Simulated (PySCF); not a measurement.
FSn, doublet, at a GFN2-xTB geometry (such geometries of metal compounds can be far from the true shape) (the spin is typed, not shown lowest) (all electrons, no relativity).

Here is a job for PySCF.
```python
from pyscf import gto, scf, dft

mol = gto.M(
    atom='''
Sn   -0.000000   -0.000000   -0.313679
F     0.000000    0.000000    1.742662
''',
    basis='3-21g',
    charge=0,
    spin=1,
    verbose=4,
)

mf = dft.UKS(mol)
mf.xc = 'bhandhlyp'
mf.kernel()
```

Question: Give the number of basis functions at the level BHANDHLYP/3-21G run with PySCF.

Answer: 40

Question: What dipole moment does BHANDHLYP/3-21G give?

Answer: 2.64 D

These values belong to the state on which the SCF converged, which isn't shown to be the lowest.
